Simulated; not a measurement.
Consider the formal exchange of groups at the Si–Sb bond: `[SiH3][Sb]([SiH3])[Cl]` + `F[SiH]1BC1` → `F[SiH]1CB1[SiH3]` + `[SiH3][SbH][Cl]`.

Program: an electronic-structure code. Geometries: PBE0-D4/def2-TZVP. ΔE: electronic, gas phase. CCSD(T)/CBS adds triple-zeta CCSD(T) − MP2 to the extrapolated MP2 energy (def2 sets, frozen cores). Elements past krypton have def2 core potentials. For Sb outer-core shells are correlated without core-valence functions, which leaves a few kJ/mol of doubt a bond.

```
                 species  HF/def2-TZVPP energy (Eh)
`[SiH3][Sb]([SiH3])[Cl]`                -1280.19727
            `F[SiH]1BC1`                 -453.30960
      `F[SiH]1CB1[SiH3]`                 -743.42102
       `[SiH3][SbH][Cl]`                 -990.07732
```

Problem. Work out ΔE.

Solution. ΔE = (-743.42102) + (-990.07732) − (-1280.19727) − (-453.30960) = 0.00853 Eh = +5.4 kcal/mol. CCSD(T)/CBS gives +5.9 kcal/mol.

Largest T1 diagnostic among the species: 0.014.

The D4 term adds +1.3 kcal/mol with B3LYP and +0.7 kcal/mol with PBE0; it sums over pairs of atoms, weighted by their polarisabilities, and B3LYP, whose exchange is more repulsive, gets the larger term.

B3LYP here is the variant with VWN-RPA as its local correlation; programs differ in this.

Wall times of runs on species here (7 to 11 atoms): PBE0-D4/def2-TZVPP single point (4 runs), 0.9 to 5.5 s each; CCSD(T)/def2-TZVPP single point (4 runs), 17 s to 4.7 min each. They ran on 2 to 4 threads of AMD EPYC 9R45 or Arm Neoverse V1. The hosts were shared, so the times are rough. The program was a development build.
